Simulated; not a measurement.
Values are calculated unless marked as measured or tabulated.
Task: Species: the thorium ion Th3+. Configuration: [Rn] 5f1. Level of theory: scalar-relativistic Kohn-Sham, SCAN, spin-polarised, spherical densities, finite nucleus; open shells are filled with parallel spins first (spin-orbit coupling, left out, can overturn this in heavy ions); meta-GGA in the generalised Kohn-Sham scheme; Fermi nuclear charge, rms radius 5.7848 fm (a radial shooting solver on a logarithmic mesh with Libxc functionals). Some entries of the table are withheld. Estimate them.

orbital,occ.,eigenvalue (Ry),<r> (bohr),<r^2> (bohr^2)
1s down,1,-8088.510,0.01410,0.0002786
1s up,1,-8088.510,0.01410,0.0002786
2s up,1,-1503.622,0.05920,0.004170
2s down,1,-1503.622,0.05920,0.004170
2p up,3,-1258.985,0.05486,0.003689
2p down,3,-1258.985,0.05486,0.003689
3s up,1,-378.9794,0.1526,0.02669
3s down,1,-378.9744,0.1526,0.02669
3p up,3,-310.3603,0.1564,0.02841
3p down,3,-310.3548,0.1564,0.02841
3d up,5,-248.4707,0.1423,0.02367
3d down,5,-248.4659,0.1423,0.02367
4s up,1,-96.84560,0.3316,0.1240
4s down,1,-96.84123,0.3316,0.1240
4p up,3,-74.31839,0.3561,0.1439
4p down,3,-74.31421,0.3561,0.1439
4d up,5,-50.79983,0.3705,0.1580
4d down,5,-50.79480,0.3705,0.1580
4f up,7,-25.71280,0.3704,0.1611
4f down,7,-25.70502,0.3703,0.1611
5s up,1,-22.38136,0.6990,0.5458
5s down,1,-22.37055,0.6989,0.5456
5p up,3,(1),(2),0.6929
5p down,3,(3),(4),0.6922
5d up,5,(5),0.9326,0.9888
5d down,5,(6),0.9318,0.9875
6s up,1,-4.85745,1.550,2.680
6s down,1,-4.82633,1.556,2.702
6p up,3,-3.20299,1.865,3.885
6p down,3,-3.17235,1.868,3.899
5f up,1,-1.65388,1.568,2.982

Result: 
(1) 5p up eigenvalue (Ry): -15.54566
(2) 5p up <r> (bohr): 0.7859
(3) 5p down eigenvalue (Ry): -15.52723
(4) 5p down <r> (bohr): 0.7855
(5) 5d up eigenvalue (Ry): -8.10789
(6) 5d down eigenvalue (Ry): -8.07224

Time and hardware: the run behind this took 0.46 s of wall time on one thread (processor not recorded).
